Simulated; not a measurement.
## A geometry optimisation of CHBClIn2 with B3LYP-D3(BJ)/def2-SVP

The starting geometry of this gas-phase doublet was optimised with GFN2-xTB.

```yaml
atoms:
  - { symbol: C, position_ang: [-0.0484, 0.4942, 1.0725] }
  - { symbol: B, position_ang: [0.9266, 1.4834, 1.0894] }
  - { symbol: Cl, position_ang: [-2.4516, -1.8886, 1.1744] }
  - { symbol: In, position_ang: [0.0828, -1.7911, 1.9153] }
  - { symbol: In, position_ang: [-2.3563, 0.6047, 0.3022] }
  - { symbol: H, position_ang: [1.7500, 2.2940, 1.0926] }
```

Problem. Predict what becomes of its bonds when it is optimised with B3LYP-D3(BJ)/def2-SVP.

Solution. It keeps its bonds.

The energy falls by 0.21 eV over 8 steps:

| step | E − E(last) (eV) |
| --- | --- |
| 1 | 0.208 |
| 2 | 0.046 |
| 3 | 0.025 |
| 4 | 0.001 |
| 5 | 0.000 |
| 6 | 0.000 |
| 7 | 0.000 |
| 8 | 0.000 |

Final geometry (Å):

```yaml
atoms:
  - { symbol: C, position_ang: [-0.0895, 0.4591, 1.1022] }
  - { symbol: B, position_ang: [0.8908, 1.4385, 1.0847] }
  - { symbol: Cl, position_ang: [-2.4905, -1.9396, 1.1484] }
  - { symbol: In, position_ang: [0.0795, -1.6539, 1.8824] }
  - { symbol: In, position_ang: [-2.2170, 0.6157, 0.3590] }
  - { symbol: H, position_ang: [1.7298, 2.2768, 1.0697] }
```

Frequencies at the end are all real (lowest 26 cm⁻¹). Open shells are spin-unrestricted. Atoms past krypton carry core potentials, without spin–orbit terms. Run with an electronic-structure code, 60 s on 2 threads of Arm Neoverse V1, with other jobs on the host.
